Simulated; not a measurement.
Basis-set extrapolation for `OC(F)([SiH3])S` (PBE0-D4/def2-TZVP geometry, frozen core). Multiplicity 1, RHF reference.

```tsv
	def2-TZVPP	def2-QZVPP
HF	-901.640507	-901.670372
MP2 correlation	-0.959693	-1.040337
CCSD(T) correlation	-1.042267	not run
```

Energies in hartree. Use E(X) = E(∞) + A·exp(−7.88·√X) for Hartree–Fock and E(X) = E(∞) + B·X^(−2.97) for correlation, with X = 3 and 4, and add CCSD(T) minus MP2 of the smaller set to the MP2 limit.

**Question.** What is the CCSD(T) energy at the basis-set limit?

**Answer.** HF limit: -901.670372 + (-0.029865) × 0.13774 = -901.67449. MP2 limit: -1.040337 + (-0.080644) × 0.74074 = -1.10007. Higher-order term: -1.042267 − (-0.959693) = -0.08257. Total: -902.85713 hartree, 4.74 eV below CCSD(T)/def2-TZVPP.

Wall times of runs on this molecule (10 atoms): PBE0-D4/def2-TZVPP single point, 2.5 s; CCSD(T)/def2-TZVPP single point, 2 min. They ran on 4 threads of Arm Neoverse V2. The hosts were shared with other jobs. The program was a development build.
